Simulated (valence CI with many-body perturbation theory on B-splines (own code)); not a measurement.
Values are calculated unless marked as measured or tabulated.
# Ladder of approximations for Lr LXII

Level of theory: relativistic CI+MBPT: six valence electrons over a frozen Dirac-Fock core [Kr], a basis of 7 s, 7 p, 8 d, 6 f, 4 g, 1 h functions for each j, with the one-electron correlation potential Σ1, the two-electron term Σ2, the three-electron term Σ3, Breit, model QED; selected CI, second order for the rest, scaled by the run's own slope (own B-spline code, finite nucleus).

No measured spectrum was set against this ion. As an estimate, large intervals hold to a few tenths of a per cent, small ones and those within an open d or f shell to about a per cent. Among the levels kept, up to 680 cm⁻¹ of a level comes from second order outside the variational space, and about a tenth of that is noise between levels of different J, which matters for small intervals. The list stops below the first excitations out of the core. Only levels of the ground parity were solved; by the run's estimate the other parity begins above the list, which can be wrong where configurations are misplaced.

Each rung adds one term. CI alone is the Dirac-Coulomb CI over the frozen core; QED comes last and gives the full result, which names the levels. Energies are above (4d3/2^4 4d5/2^2) J=4 on the same rung, in eV.

Levels are named by their leading jj configuration (3d3/2^4 stands for four electrons in 3d with j = 3/2), which in mixed levels can hold well under half, so a name can repeat and another be missing. Letters in brackets count levels of one name in rising energy.

```csv
Level,CI alone
(4d3/2^4 4d5/2^2) J=2,4.73
(4d3/2^4 4d5/2^2) J=0,16.76
(4d3/2^3 4d5/2^3) J=3 [a],97.19
(4d3/2^3 4d5/2^3) J=4 [a],97.79
(4d3/2^3 4d5/2^3) J=1 [a],100.03
(4d3/2^3 4d5/2^3) J=5,103.72
(4d3/2^3 4d5/2^3) J=6,104.49
(4d3/2^3 4d5/2^3) J=2 [a],107.43
(4d3/2^3 4d5/2^3) J=3 [b],108.70
(4d3/2^3 4d5/2^3) J=0,113.30
(4d3/2^3 4d5/2^3) J=1 [b],116.93
(4d3/2^3 4d5/2^3) J=4 [b],117.91
(4d3/2^3 4d5/2^3) J=3 [c],118.29
(4d3/2^3 4d5/2^3) J=2 [b],118.26
(4d3/2^2 4d5/2^4) J=2 [a],197.78
(4d3/2^2 4d5/2^4) J=0,198.98
```

**Question.** What do these energies become with core correlation, Breit and QED?

**Answer.** (4d3/2^4 4d5/2^2) J=2 4.84 (+0.108); (4d3/2^4 4d5/2^2) J=0 17.29 (+0.526); (4d3/2^3 4d5/2^3) J=3 [a] 96.87 (-0.315); (4d3/2^3 4d5/2^3) J=4 [a] 97.19 (-0.605); (4d3/2^3 4d5/2^3) J=1 [a] 99.94 (-0.090); (4d3/2^3 4d5/2^3) J=5 102.39 (-1.326); (4d3/2^3 4d5/2^3) J=6 102.77 (-1.726); (4d3/2^3 4d5/2^3) J=2 [a] 106.60 (-0.834); (4d3/2^3 4d5/2^3) J=3 [b] 107.72 (-0.983); (4d3/2^3 4d5/2^3) J=0 112.27 (-1.029); (4d3/2^3 4d5/2^3) J=1 [b] 116.21 (-0.724); (4d3/2^3 4d5/2^3) J=4 [b] 116.63 (-1.279); (4d3/2^3 4d5/2^3) J=3 [c] 117.16 (-1.126); (4d3/2^3 4d5/2^3) J=2 [b] 117.34 (-0.925); (4d3/2^2 4d5/2^4) J=2 [a] 197.09 (-0.695); (4d3/2^2 4d5/2^4) J=0 198.58 (-0.399).

**Question.** How does the ionisation energy move along the ladder, and which term matters most?

**Answer.** CI alone 4078.5, + Σ1 4081.4, + Σ2 4086.2, + Σ3 4086.1, + Breit 4083.6, + QED 4083.6 eV. The largest step is Σ2, 4.8 eV. NIST lists 4082 ± 12 eV (theoretical).

Cost: the calculation behind this took 18 min of wall time on one thread of Intel Xeon at 2.3 GHz. The host was shared with other jobs.
